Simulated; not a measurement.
`S[CH]([GaH2])[SeH]` → C• + Ga• + 5 H• + S• + Se•  (atomization)

Calculated with an electronic-structure code (gas phase, PBE0-D4/def2-TZVP geometries, no zero-point term in ΔE). CBS: MP2 limit from def2 TZ/QZ plus the TZ coupled-cluster correction, frozen cores. This one scheme is used for every species, atoms too. For atomizations the MP2-based limit and the directly extrapolated one differ by several kJ/mol either way, and by 10 to 25 for some Ge, Se and Sn compounds, so smaller differences from it don't rank the levels. Functionals use def2-TZVPP. B3LYP here is the variant with VWN-RPA as its local correlation; programs differ in this. Open shells (•) are unrestricted, without spin–orbit coupling. Spin–orbit coupling would lower the free atoms: a little for C, S; clearly for Ga, Se. For Ga, Se outer-core shells are correlated without core-valence functions, so the limit isn't a true one: a few kJ/mol of doubt a bond, and 10 to 20 or more in all where bonds break to atoms. Scalar relativity is left out up to krypton. One conformer a species, not always the lowest. Close contacts that the SMILES don't draw, and that count in the energies: Ga···S 2.61 Å in `S[CH]([GaH2])[SeH]`.

`S[CH]([GaH2])[SeH]`:

Cartesian coordinates in Å:
```
S -1.031 0.903 1.155
C 0.534 0.035 0.674
Ga 0.194 0.743 -1.142
Se 0.643 -1.836 1.115
H -1.872 -0.045 0.710
H 1.317 0.553 1.224
H 0.801 2.127 -1.526
H -0.717 -0.168 -2.030
H 0.132 -2.312 -0.179
```

```csv
level,ΔE (kJ/mol)
B3LYP-D4,2490.3
PBE-QIDH,2502.0
```

Question: What does CCSD(T)/CBS give? (An estimate is asked.)

Answer: Computed: +2531.7 kJ/mol. The listed levels differ from it by -41.4, -29.7 kJ/mol.

Largest T1 diagnostic among the species: 0.013.

In def2-TZVPP, CCSD(T) changes the Hartree–Fock value by +754.3 kJ/mol (the triples alone add +50.7 kJ/mol) and MP2 changes it by +776.3 kJ/mol; breaking electron pairs costs correlation energy, which Hartree–Fock lacks. From r2SCAN to r2SCAN0 (25 % exact exchange), in def2-TZVPP and without D4, ΔE moves by −43.3 kJ/mol: exact exchange takes away binding that semilocal exchange gives to molecules. The D4 term adds +45.1 kJ/mol with B3LYP and +23.3 kJ/mol with PBE0; it sums over pairs of atoms, weighted by their polarisabilities, and B3LYP, whose exchange is more repulsive, gets the larger term.

Wall times of runs on species here (9 atoms): PBE0-D4/def2-TZVPP single point, 4.7 s; B3LYP-D4/def2-TZVPP single point, 7 s; PBE0-D4/def2-TZVP relaxation, 48 s; PBE0-D4/def2-TZVP vibrational analysis, 3.4 min; CCSD(T)/def2-TZVPP single point, 3.8 min. They ran on 4 threads of Arm Neoverse V1. The hosts were shared, and the program was a development build.
